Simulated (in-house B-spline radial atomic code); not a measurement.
Radial electron density of Fm VII (Fm6+), [Rn] (5f5/2)6 (5f7/2)2. Computed with a radial B-spline atomic code at the basis-set limit: Dirac-Hartree-Fock, average of the jj configuration, Fermi nucleus of rms radius 5.88517 fm.

Columns: r (bohr), 4πr²n(r) (electrons per bohr), bar.

```
  0.0002     4.17 #
0.000248    5.742 #
0.000308     7.84 ##
0.000383    10.62 ##
0.000475    14.21 ###
 0.00059     18.9 ####
0.000732    24.89 ######
0.000909    32.53 #######
 0.00113    42.12 #########
  0.0014    53.69 ############
 0.00174    67.72 ###############
 0.00216    83.85 ###################
 0.00268    101.6 #######################
 0.00333    120.3 ###########################
 0.00413    137.9 ###############################
 0.00513    152.5 ##################################
 0.00637    161.5 ####################################
  0.0079    163.3 ####################################
 0.00981    157.9 ###################################
  0.0122    148.4 #################################
  0.0151    141.7 ################################
  0.0188    144.9 ################################
  0.0233    161.1 ####################################
  0.0289    183.7 #########################################
  0.0359    197.4 ############################################
  0.0446    189.7 ##########################################
  0.0553    168.9 ######################################
  0.0687    161.7 ####################################
  0.0853    180.6 ########################################
   0.106    195.9 ############################################
   0.131      173 #######################################
   0.163    133.7 ##############################
   0.203    130.9 #############################
   0.251    146.8 #################################
   0.312    124.8 ############################
   0.388    76.79 #################
   0.481    53.65 ############
   0.597    50.79 ###########
   0.742    41.75 #########
   0.921    28.29 ######
    1.14    18.75 ####
    1.42     11.3 ###
    1.76    5.174 #
    2.19    1.497 
    2.71   0.2591 
    3.37  0.02161 
    4.18 0.0007932 
    5.19 9.98e-06
```

On this grid the curve has 4 maxima, near 0.0079, 0.0359, 0.106, 0.251 bohr.

The 6p1/2 radial function P(r) = rR(r), positive near the nucleus, with its small component Q(r) (sign convention: Q ≈ (P' + κP/r)/2c):

| r (bohr) | P | Q |
| --- | --- | --- |
| 0.0002 | 0.004709 | 0.01247 |
| 0.000308 | 0.00719 | 0.01692 |
| 0.000475 | 0.0105 | 0.02268 |
| 0.000732 | 0.01512 | 0.03004 |
| 0.00113 | 0.02183 | 0.03929 |
| 0.00174 | 0.03183 | 0.05033 |
| 0.00268 | 0.04712 | 0.06266 |
| 0.00413 | 0.07061 | 0.0746 |
| 0.00637 | 0.1056 | 0.08249 |
| 0.00981 | 0.1523 | 0.08015 |
| 0.0151 | 0.1999 | 0.06027 |
| 0.0233 | 0.21 | 0.01976 |
| 0.0359 | 0.1124 | -0.02758 |
| 0.0553 | -0.1216 | -0.04679 |
| 0.0853 | -0.2952 | -0.01257 |
| 0.131 | -0.03358 | 0.03085 |
| 0.203 | 0.4039 | 0.01262 |
| 0.312 | -0.006715 | -0.02287 |
| 0.481 | -0.6019 | -0.003831 |
| 0.742 | 0.2159 | 0.01542 |
| 1.14 | 1.056 | 0.004626 |
| 1.76 | 0.6515 | -0.002007 |
| 2.71 | 0.118 | -0.0007289 |
| 4.18 | 0.004217 | -3.351e-05 |

The calculation behind this took 1.3 s of wall time on one thread (processor not recorded).
